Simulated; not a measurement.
Family: H-ended zinc-blende GaN [110] rods of face-fused cages. Gas-phase values, no solvent. Each species was relaxed from one start; no search for lower structures was made at this level.

Computed with PBE-D3(BJ)/def2-SVP. All candidates: neutral, multiplicity 1.

LUMO: -2.07 eV
dipole moment: 23.23 D
vertical ionisation energy (Delta-SCF): 6.94 eV

### Question
Name which member has these values.
A) Ga15N15H36 rod of 6 cages
B) Ga19N19H44 rod of 8 cages
C) Ga23N23H52 rod of 10 cages
D) Ga11N11H28 rod of 4 cages

### Answer
D, Ga11N11H28 rod of 4 cages. The others give Ga19N19H44 rod of 8 cages: -2.88 eV, 47.10 D, 6.19 eV; Ga23N23H52 rod of 10 cages: -3.12 eV, 60.18 D, 5.93 eV; Ga15N15H36 rod of 6 cages: -2.54 eV, 34.68 D, 6.52 eV
